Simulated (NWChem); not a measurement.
|  | SMILES | formula | geometry optimised at |
|---|---|---|---|
| A | [CH3][AlH2] | CH5Al | PBE0/def2-SVP |
| B | [F][Ge][SiH3] | GeSiH3F, singlet | PBE0/def2-SVP |
| C | FC=C=CCCl | C4H4ClF | PBE0/def2-SVP |
| D | C#CB1C=NC1 | C4H4BN | PBE0/def2-SVP |

Rank by dipole moment, lowest first, as NWChem gives it at PBE/aug-pcseg-1. Flexible species stand in one conformer each, which need not be the lowest.

C (0.37 D), A (0.77 D), D (1.22 D), B (1.66 D)
